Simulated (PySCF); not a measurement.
# Mt(68+): ionisation energy

Mt(68+) [Kr] 4d5 (6S) → Mt(69+) [Kr] 4d4 (5D), as a difference of total energies. Calculation: PySCF 2.14, in an even-tempered Gaussian basis (17 s from 12 bohr⁻², ratio 2.5; 14 p from 15 bohr⁻², ratio 2.5; 8 d from 15 bohr⁻², ratio 2.5; 4 f from 67 bohr⁻², ratio 2.7; 3 g from 100 bohr⁻², ratio 2.7); the spin-free X2C one-electron Hamiltonian (Gaussian nucleus). Correlated levels: outer shells: [Ar] 3d10 frozen; virtual orbitals above 40 to 60 times the deepest correlated orbital energy dropped. The calculations carry no spin-orbit coupling.

```csv
method,ionisation energy (eV)
UHF,4999.1
LDA,4997.7
PBE,4998.0
PBE0,4998.8
r2SCAN,4999.7
TPSSh,4998.0
BHandHLYP,4999.1
MP2 (outer shells),4998.9
SCS-MP2 (outer shells),4998.7
```

Spin-orbit coupling is strong in these open shells (close to jj coupling). The scalar numbers leave it out and a first-order estimate fails, so it can dominate the gap to the real levels.

Breit and QED terms and the two-electron picture change are absent.

For comparison: 4920 ± 50 eV (theoretical estimate listed by NIST; NIST Atomic Spectra Database, ionization energies).
